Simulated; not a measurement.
Isolated molecules relaxed with PBE0-D4/def2-TZVP; ΔE leaves out vibrations. CCSD(T)/CBS adds triple-zeta CCSD(T) − MP2 to the extrapolated MP2 energy (def2 sets, frozen cores). Functionals use def2-TZVPP. For Ge, Se outer-core shells are correlated without core-valence functions, which leaves a few kJ/mol of doubt a bond. Scalar relativity is left out up to krypton. Each species was taken in one conformer, which may not be the lowest.

`O=C[Se][GeH3]` + `OC[SiH2]O` → `O=CO[SiH2]CO` + `[GeH3][SeH]`  (substitution at a C–Se bond)

```tsv
level	ΔE (eV)
ωB97M-V	-0.30
HF/def2-TZVPP	-0.56
MP2/def2-TZVPP	-0.20
CCSD(T)/def2-TZVPP	-0.26
HF/def2-QZVPP	-0.57
MP2/def2-QZVPP	-0.17
SCS-MP2/def2-QZVPP	-0.22
CCSD/CBS(def2)	-0.27
```

**Question.** What does CCSD(T)/CBS give? (Best estimate.)

**Answer.** The program gave: -0.21 eV. The listed levels differ from it by -0.09, -0.35, 0.01, -0.05, -0.36, 0.04, -0.01, -0.06 eV.

Largest T1 diagnostic among the species: 0.014.

In def2-TZVPP, CCSD(T) changes the Hartree–Fock value by +0.31 eV (the triples alone add +0.05 eV) and MP2 changes it by +0.37 eV. From PBE to PBE0 (25 % exact exchange), in def2-TZVPP and without D4, ΔE moves by −0.12 eV.

CCSD(T)/CBS has its own doubt, a few kJ/mol and more with outer-core shells, so smaller differences from it don't rank the levels.

Wall-clock times of runs on species here (6 to 12 atoms): PBE0-D4/def2-TZVPP single point (4 runs), 2.5 to 3.9 s each; wB97M-V/def2-TZVPP single point (4 runs), 8.5 to 16 s each; PBE0-D4/def2-TZVP relaxation (4 runs), 11 to 42 s each; CCSD(T)/def2-TZVPP single point (4 runs), 31 s to 5.6 min each. They ran on 2 to 4 threads of various Arm Neoverse processors. The hosts were shared with other jobs. The program was a development build.
